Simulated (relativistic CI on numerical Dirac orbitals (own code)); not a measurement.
Radial Dirac CI calculation of Cs²⁺.

Command:

```sh
python run_levels.py task.json out
```

Input:

```
atom Cs  Z=55  charge=2  electrons=53
nucleus A=133  rms_radius_fm=4.8041
hamiltonian dirac-coulomb  breit=on  qed=on  c_scale=1
orbitals kli  potential=per-configuration
slater_scale 1
correlation none
mixing on
grid step=0.008 r_max=100.65
scf mixing=0.4 start=previous max_iterations=150 tolerance=2e-08 node_fill=0.05
configurations
  [Kr] 4d10 5s2 5p5
  [Kr] 4d10 5s 5p6
  [Kr] 4d10 5s2 5p4 5d
end
```

Output:

```
SCF 1: [Kr] 4d10 5s2 5p5
 iter      energy (Ha)   residual   last orbital (Ha)
    1     -7779.733303   1.60e+00     -0.73034
    2     -7785.542910   2.60e-01     -1.06986
    3     -7785.771175   4.10e-02     -1.18556
    4     -7785.784476   2.71e-02     -1.22800
    5     -7785.784867   9.49e-03     -1.21779
    6     -7785.784736   3.10e-04     -1.20953
    7     -7785.784722   1.49e-04     -1.20970
    8     -7785.784727   6.16e-06     -1.20946
    9     -7785.784726   1.31e-06     -1.20947
   10     -7785.784726   3.44e-07     -1.20947
   11     -7785.784726   5.76e-09     -1.20947
SCF 2: [Kr] 4d10 5s 5p6
 iter      energy (Ha)   residual   last orbital (Ha)
    1     -7785.162636   1.49e-02     -1.20947
    2     -7785.164097   3.64e-03     -1.20870
    3     -7785.164442   1.82e-03     -1.20582
    4     -7785.164444   1.73e-04     -1.20207
    5     -7785.164450   6.89e-06     -1.20200
    6     -7785.164450   2.80e-06     -1.20201
    7     -7785.164450   2.26e-07     -1.20201
    8     -7785.164450   9.14e-09     -1.20201
SCF 3: [Kr] 4d10 5s2 5p4 5d
 iter      energy (Ha)   residual   last orbital (Ha)
    1     -7785.154742   2.54e-02     -0.63089
    2     -7785.159467   1.18e-02     -0.62099
    3     -7785.160546   5.65e-03     -0.60769
    4     -7785.160444   4.70e-04     -0.59780
    5     -7785.160478   3.02e-05     -0.59757
    6     -7785.160480   2.11e-05     -0.59761
    7     -7785.160479   1.43e-06     -0.59759
    8     -7785.160479   5.32e-08     -0.59759
    9     -7785.160479   2.43e-08     -0.59759
   10     -7785.160479   8.06e-10     -0.59759
orbital energies (Ha): 4s -8.8681  4p1/2 -7.0362  4p3/2 -6.5363  4d3/2 -3.5596  4d5/2 -3.4767  5s -1.7312  5p1/2 -1.2739  5p3/2 -1.2095
configuration averages (Ha): Dirac-Coulomb, Breit, QED
  5s2 5p5                      -7785.784726    6.148932    4.098315
  5s 5p6                       -7785.164450    6.149013    4.096837
  5s2 5p4 5d                   -7785.160479    6.147951    4.098344
levels: no., configuration, term, J, E (cm-1), weight
   1 5s2 5p5                2P*  3/2              0.0  1.00
   2 5s2 5p5                2P*  1/2          14118.1  1.00
   3 5s 5p6                 2S   1/2         103124.6  0.55
   4 5s2 5p4 5d             4D   5/2         115318.7  0.83
   5 5s2 5p4 5d             4D   7/2         115419.1  0.85
   6 5s2 5p4 5d             4D   3/2         116285.8  0.77
   7 5s2 5p4 5d             4D   1/2         117932.5  0.70
   8 5s2 5p4 5d             4F   9/2         122071.8  0.88
   9 5s2 5p4 5d             4F   7/2         125981.2  0.48
  10 5s2 5p4 5d             2P   1/2         129569.7  0.65
  11 5s2 5p4 5d             4P   3/2         130551.0  0.42
  12 5s2 5p4 5d             4P   1/2         131009.7  0.86
  13 5s2 5p4 5d             4F   5/2         131785.5  0.89
  14 5s2 5p4 5d             4F   3/2         133011.4  0.74
lowest total energy -7775.558922 Ha
end: converged
```

Against the reference input this run has: end of the grid at 100.65 bohr, start potential previous, grid step 0.008. The reference run ends at -7775.558829 Ha with Breit and QED terms.

With so few configurations and no correlation, terms lie too far apart (by 10 to 50 % or more near neutrality), their order can be wrong, and levels of other configurations are missing.
